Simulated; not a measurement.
Input:

Input:
```yaml
crystal:
  periodic: [false, false, false]
  atoms:
    - {symbol: Mo, position_ang: [-0.00000000, -0.00000000, -0.03962015]}
    - {symbol: H, position_ang: [0.00000000, 0.00000000, 1.66404644]}
basis:
  gaussian:
    orbitals: def2-TZVPD
hamiltonian:
  xc: {name: PBE0}
total_charge: 1
magnetization: {spin_polarized: true, initial_magnetization: 4}
```

**Question.** Which total energy does the run end on?

**Answer.** -68.40773 Eh (PBE0/def2-TZVPD). The basis has 49 functions.
